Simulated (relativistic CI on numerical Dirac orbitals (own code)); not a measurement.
Inner-shell lines of Ru¹²⁺

Computed by Dirac-Coulomb-Breit CI, separate exchange-only KLI orbitals for each configuration, model QED, valence Slater integrals scaled by 0.85 (own radial code, finite nucleus).

Configurations in the expansion (outside the closed core [Ar]): 3d¹⁰4s²4p², 3d⁹4s²4p³, 3d⁹4s²4p²4f, 3d⁹4s²4p²5p, 3d⁹4s4p⁴, 3d¹⁰4s4p³. Levels of other configurations are missing.

The table holds the strongest lines. The upper levels have an inner-shell vacancy. Auger decay, open to those above the ionisation limit, is not computed, and radiative decays to configurations outside the model are missing too. Absolute energies can be off by a few tenths of a per cent, so close lines can change order. LS names give the leading component, which can be well under half, for lower levels too. Brackets number the levels in order of energy.

| λ (Å) | Upper | Lower | A (s⁻¹) | gA (s⁻¹) |
| --- | --- | --- | --- | --- |
| 32.0715 | 3d⁹4s²4p²4f ³D°3 [274] | 3d¹⁰4s²4p² ³P2 [3] | 5.46e+11 | 3.82e+12 |
| 32.0049 | 3d⁹4s²4p²4f ³D°2 [264] | 3d¹⁰4s²4p² ³P1 [2] | 9.67e+11 | 4.84e+12 |
| 31.8554 | 3d⁹4s²4p²4f ³P°1 [293] | 3d¹⁰4s²4p² ³P1 [2] | 1.69e+12 | 5.08e+12 |
| 31.8177 | 3d⁹4s²4p²4f ³D°1 [245] | 3d¹⁰4s²4p² ³P0 [1] | 5.57e+12 | 1.67e+13 |
| 31.8097 | 3d⁹4s²4p²4f ³D°3 [327] | 3d¹⁰4s²4p² ³P2 [3] | 1.48e+12 | 1.04e+13 |
| 31.7997 | 3d⁹4s²4p²4f ³P°1 [331] | 3d¹⁰4s²4p² ³P2 [3] | 2.30e+12 | 6.89e+12 |
| 31.7935 | 3d⁹4s²4p²4f ³D°1 [306] | 3d¹⁰4s²4p² ³P1 [2] | 4.16e+12 | 1.25e+13 |
| 31.7848 | 3d⁹4s²4p²4f ³D°3 [335] | 3d¹⁰4s²4p² ³P2 [3] | 5.20e+11 | 3.64e+12 |
| 31.7817 | 3d⁹4s²4p²4f ³P°2 [336] | 3d¹⁰4s²4p² ³P2 [3] | 3.01e+12 | 1.50e+13 |
| 31.7793 | 3d⁹4s²4p²4f ³P°0 [309] | 3d¹⁰4s²4p² ³P1 [2] | 7.00e+12 | 7.00e+12 |
| 31.7715 | 3d⁹4s²4p²4f ³D°2 [390] | 3d¹⁰4s²4p² ¹D2 [4] | 2.35e+12 | 1.17e+13 |
| 31.7589 | 3d⁹4s²4p²4f ¹P°1 [339] | 3d¹⁰4s²4p² ³P2 [3] | 3.17e+12 | 9.52e+12 |
| 31.7498 | 3d⁹4s²4p²4f ¹F°3 [341] | 3d¹⁰4s²4p² ³P2 [3] | 3.35e+12 | 2.34e+13 |
| 31.7466 | 3d⁹4s²4p²4f ³D°2 [315] | 3d¹⁰4s²4p² ³P1 [2] | 2.56e+12 | 1.28e+13 |
| 31.7339 | 3d⁹4s²4p²4f ¹F°3 [397] | 3d¹⁰4s²4p² ¹D2 [4] | 5.48e+12 | 3.83e+13 |
| 31.7278 | 3d⁹4s²4p²4f ¹D°2 [320] | 3d¹⁰4s²4p² ³P1 [2] | 9.49e+11 | 4.75e+12 |
| 31.7264 | 3d⁹4s²4p²4f ¹P°1 [452] | 3d¹⁰4s²4p² ¹S0 [5] | 6.72e+12 | 2.01e+13 |
| 31.7257 | 3d⁹4s²4p²4f ³P°2 [346] | 3d¹⁰4s²4p² ³P2 [3] | 1.11e+12 | 5.55e+12 |
| 31.7063 | 3d⁹4s²4p²4f ¹P°1 [402] | 3d¹⁰4s²4p² ¹D2 [4] | 6.94e+12 | 2.08e+13 |
| 31.6877 | 3d⁹4s²4p²4f ¹D°2 [408] | 3d¹⁰4s²4p² ¹D2 [4] | 3.55e+12 | 1.78e+13 |

Time and hardware: the run behind this took 1.6 s (wall time) on one thread (processor not recorded).
